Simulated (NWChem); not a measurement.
```
                      SMILES         formula  geometry optimised at
-  -------------------------  --------------  ---------------------
A                [I][Pb][SH]  PbHSI, singlet          PBE0/def2-SVP
B  [NH]=[Mo](=[S])([Cl])[Cl]        MoNHSCl2          PBE0/def2-SVP
C    C[Si@H]1NC[SiH2][SiH2]1       C2H11NSi3    PBE-D3(BJ)/def2-SVP
D        O1[SiH](Cl)O[SiH2]1       Si2H3O2Cl          PBE0/def2-SVP
```

Problem. Rank by dipole moment, lowest first, as NWChem gives it at N12/def2-SVP; def2 core potentials past Kr. Flexible species stand in one conformer each, which need not be the lowest.

Solution. D (1.16 D), C (1.56 D), B (1.97 D), A (4.09 D)
